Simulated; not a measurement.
The numbers below are computed, except where a source is named.
Species: As+. Configuration: [Ar] 3d10 4s2 4p2 (the NIST ground configuration). Code: a radial shooting solver on a logarithmic mesh with Libxc functionals. Model: Dirac Kohn-Sham, SOGGA, spin-unpolarised, spherical densities, point nucleus; open shells fill j = l - 1/2 first.

Normalised radial functions P(r) = r R(r) (large component), r in bohr:

| r | 3d3/2 |
|---|---|
| 0.00152 | 0.0000 |
| 0.001995 | 0.0000 |
| 0.002618 | 0.0000 |
| 0.003437 | 0.0000 |
| 0.004511 | 0.0001 |
| 0.005921 | 0.0001 |
| 0.00771 | 0.0003 |
| 0.01012 | 0.0005 |
| 0.01328 | 0.0012 |
| 0.01744 | 0.0025 |
| 0.02289 | 0.0052 |
| 0.03004 | 0.0107 |
| 0.03943 | 0.0218 |
| 0.05176 | 0.0431 |
| 0.06793 | 0.0825 |
| 0.08917 | 0.1514 |
| 0.1161 | 0.2597 |
| 0.1524 | 0.4249 |
| 0.2 | 0.6431 |
| 0.2626 | 0.8869 |
| 0.3447 | 1.0983 |
| 0.4524 | 1.2026 |
| 0.5938 | 1.1501 |
| 0.7794 | 0.9538 |
| 1.023 | 0.6795 |
| 1.343 | 0.4085 |
| 1.763 | 0.2013 |
| 2.295 | 0.0795 |
| 3.013 | 0.0220 |
| 3.954 | 0.0039 |
| 5.19 | 0.0004 |
| 6.813 | 0.0000 |

3d3/2: eigenvalue -50.527 eV, 0 radial nodes, <r> = 0.675 bohr, 90 % of the charge inside 1.13 bohr.

Timing: the calculation behind this took 0.14 s of wall time on one thread (processor not recorded).
